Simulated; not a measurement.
Values are calculated unless marked as measured or tabulated.
Numerical settings for neutral radon, [Rn]. Level of theory: Dirac Kohn-Sham, PBE, spin-unpolarised, spherical densities, point nucleus (a radial shooting solver on a logarithmic mesh with Libxc functionals). The defaults (mesh step 0.008 in ln r, mesh end at 40 bohr or more with all orbitals vanishing there, Anderson mixing 0.5 over 9 steps, residual threshold near 1e-9 with the energy settled to 1e-9 hartree or 1e-11 of itself, here a cap of 75 iterations) give E = -23621.344 hartree and 6p3/2 at -6.788 eV in 14 iterations. Run on one thread of a shared host, so times are rough (Arm Neoverse V2): 0.18 s of CPU time, 0.18 s wall, 14 iterations on 2728 mesh points. One setting is changed at a time: mesh step in ln r 0.08; mesh step in ln r 0.2; mesh step in ln r 0.02; mesh end (bohr) 12; mesh end (bohr) 8; residual threshold 1e-05; residual threshold 0.01; mixing 1; linear mixing, mixing 1; linear mixing, mixing 0.2; mixing history 3; iteration cap 5. Which runs fail to converge, and which converge to a wrong energy?

Answer. Not converged within the cap: mesh step in ln r 0.08; mesh step in ln r 0.2; linear mixing, mixing 1; linear mixing, mixing 0.2; iteration cap 5. Settings that end as converged yet miss the energy by more than 1 mhartree: mesh end (bohr) 8 (+0.00165 hartree).
